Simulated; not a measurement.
**CH4FInSi: structure from calculated spectroscopic constants**

These gas-phase data were calculated for one isomer of CH4FInSi at BLYP-D3(BJ)/def2-SVP (harmonic, unscaled wavenumbers; equilibrium rotational constants with average atomic masses):

```
rotational constants            : 5.871, 1.121, 0.9935 GHz
all wavenumbers above 1500 cm⁻¹ : 3030, 3021, 2939, 2024
```

Candidates:

(1) `C[Si@@H](F)[In]`, a singlet
(2) `F[SiH2][CH2][In]`, a singlet

Task: Which candidate do the data belong to?

Result: Candidate (1). 1 mode lies between 2000 and 2380 cm⁻¹, one for each Si–H bond, while (2) has 2.

The same quantities for all candidates:

|  | rotational constants (GHz) | wavenumbers above 1500 cm⁻¹ | E above the lowest, BLYP-D3(BJ)/def2-SVP (kcal/mol) |
| --- | --- | --- | --- |
| (1) | 5.871, 1.121, 0.9935 | 3030, 3021, 2939, 2024 | 2.5 |
| (2) | 7.106, 1.441, 1.225 | 3038, 2974, 2162, 2155 | 0.0 |

Harmonic stretches to hydrogen usually lie a few per cent above observed fundamentals. Each candidate is one conformer. Atoms past krypton carry core potentials. Programs: an electronic-structure code.

Timing: 4 timed runs behind this (inputs of 8 atoms) took 22 to 96 s of wall time each, on one thread of Intel Xeon Platinum 8259CL (Skylake/Cascade Lake). The hosts were shared with other jobs. The program was a development build.
